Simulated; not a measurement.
The numbers below are computed, except where a source is named.
The bromine ion Br+, configuration [Ar] 3d10 4s2 4p4. Level of theory: Dirac Kohn-Sham, PBEsol, spin-unpolarised, spherical densities, finite nucleus; open shells fill j = l - 1/2 first; Fermi nuclear charge, rms radius 4.1629 fm (a radial shooting solver on a logarithmic mesh with Libxc functionals).

Normalised radial functions P(r) = r R(r) (large component), r in bohr:

```
   r/bohr * 3p1/2, o 3p3/2, + 4s1/2 (the largest magnitude, 1.45, reaches the edge; | marks zero, & curves that meet)
 0.005475                             & +
 0.008168                             |&+
  0.01228                             |& +
  0.01832                             | o&
  0.02734                             |  +o*
  0.04078                             | +    o*
  0.06084                            +|          o*
  0.09149                         +   |             o*
   0.1365                        +    |           &
   0.2036                           + *o
   0.3038            *o               |    +
   0.4532  &                          |       +
   0.6815       o*                    +
    1.017                +   &        |
    1.517             +             & |
    2.263                   +         &
    3.375                          +  &
    5.076                             &
```

3p1/2: eigenvalue -188.92 eV, 1 radial node at r = 0.204 bohr, <r> = 0.557 bohr, 90 % of the charge inside 0.852 bohr. 3p3/2: eigenvalue -182.08 eV, 1 radial node at r = 0.209 bohr, <r> = 0.568 bohr, 90 % of the charge inside 0.867 bohr. 4s1/2: eigenvalue -30.332 eV, 3 radial nodes at r = 0.0548, 0.224, 0.671 bohr, <r> = 1.63 bohr, 90 % of the charge inside 2.42 bohr.

Time and hardware: the run behind this took 0.13 s of wall time on one thread (processor not recorded).
